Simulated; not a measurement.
Species: the tantalum ion Ta+. Configuration: [Xe] 4f14 5d3 6s0.5 5f0.5 (fractional occupations, a model configuration). Calculated with a radial shooting solver on a logarithmic mesh with Libxc functionals: Dirac Kohn-Sham, PBE, spin-unpolarised, spherical densities, finite nucleus; open shells are shared between the two j in proportion to 2j + 1; Fermi nuclear charge, rms radius 5.3507 fm.

Spin-orbit splittings of the eigenvalues, e(l+1/2) - e(l-1/2), with zeta = 2 splitting/(2l+1) and mean radii in bohr:

shell	occ.	splitting (eV)	zeta (eV)	<r> j=l-1/2	<r> j=l+1/2
2p	6	1270	846.8	0.06487	0.07271
3p	6	273.4	182.3	0.1943	0.2088
3d	10	59.56	23.82	0.1829	0.1874
4p	6	62.95	41.97	0.4645	0.4975
4d	10	11.57	4.626	0.5165	0.5279
4f	14	1.982	0.5663	0.6338	0.6447
5p	6	8.744	5.830	1.220	1.326
5d	3	0.6681	0.2673	2.007	2.075
5f	0.5	0.0004150	0.0001186	9.998	10.00
6p	0	0.8108	0.5405	3.692	3.984
6d	0	0.05049	0.02020	7.381	7.522

Run time: the calculation behind this took 0.32 s of wall time on one thread (processor not recorded).
